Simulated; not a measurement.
Someone meant to run HF/STO-3G on C2H8AsGa, singlet, geometry from GFN2-xTB (such geometries of metal compounds can be far from the true shape).

The input:
Input:
```yaml
crystal:
  periodic: [false, false, false]
  atoms:
    - {symbol: Ga, position_ang: [0.41134409, -0.56738828, 0.35285170]}
    - {symbol: C, position_ang: [2.18358417, -1.24807119, -0.44447018]}
    - {symbol: H, position_ang: [2.08508967, -2.27947158, -0.80004424]}
    - {symbol: H, position_ang: [2.98808853, -1.24152256, 0.29780563]}
    - {symbol: H, position_ang: [2.50593038, -0.63357006, -1.29263499]}
    - {symbol: C, position_ang: [-0.31834019, -1.52571280, 2.02293460]}
    - {symbol: H, position_ang: [-0.59825314, -2.55939518, 1.79183208]}
    - {symbol: H, position_ang: [-1.20733864, -1.02234374, 2.41957394]}
    - {symbol: H, position_ang: [0.42763898, -1.56773446, 2.82282014]}
    - {symbol: As, position_ang: [-0.83362992, 1.28794510, -0.69983659]}
    - {symbol: H, position_ang: [-2.06946727, 0.43296341, -0.53463662]}
    - {symbol: H, position_ang: [-0.56503154, 0.60062655, -2.01929770]}
basis:
  gaussian:
    orbitals: STO-3G
hamiltonian:
  xc: hf
total_charge: 1
```

Output, abridged:

```
Functional definition: HF
601 factors; integrals over basis functions are off by at most 9.8e-5 eV
mean field evaluation 1: about -113999.8708 eV, gradient 3.2e1 eV
mean field evaluation 2: about -113999.9436 eV, gradient 3.2e1 eV
mean field evaluation 4: about -114002.7221 eV, gradient 2.1e1 eV
mean field evaluation 8: about -114003.1984 eV, gradient 7.7e0 eV
mean field evaluation 16: about -114004.8931 eV, gradient 2.4e-2 eV
mean field evaluation 32: about -114004.8983 eV, gradient 3.3e-4 eV
mean field evaluation 64: about -114004.3475 eV, gradient 4.2e0 eV
mean field evaluation 96: about -114004.2059 eV, gradient 5.0e0 eV
mean field evaluation 128: about -114000.1254 eV, gradient 1.5e1 eV
mean field evaluation 160: about -114004.8916 eV, gradient 4.0e-3 eV
mean field -114004.89825375 eV, -4189.6027355297 hartree, gradient 2.1e-6 eV, S^2 0.750000; 1 other end points of the search recorded, 0 dependent functions left out
reference -114004.89825375 eV, -4189.6027355297 hartree; 42, 41 occupied and 12, 13 virtual orbitals, 601 factors
Total energy: -114004.89825375 eV, -4189.6027355297 hartree
```

**Question.** What went wrong, and how is it mended?

**Answer.** The charge was typed as 1. The run ends without an error, but with the wrong result: -4189.60274 Eh against -4189.64564 Eh for the correct input (26.93 kcal/mol). Signs: <S^2> 0.75 in place of 0.00. Mend: total_charge 0.
```diff
   xc: hf
-total_charge: 1
```
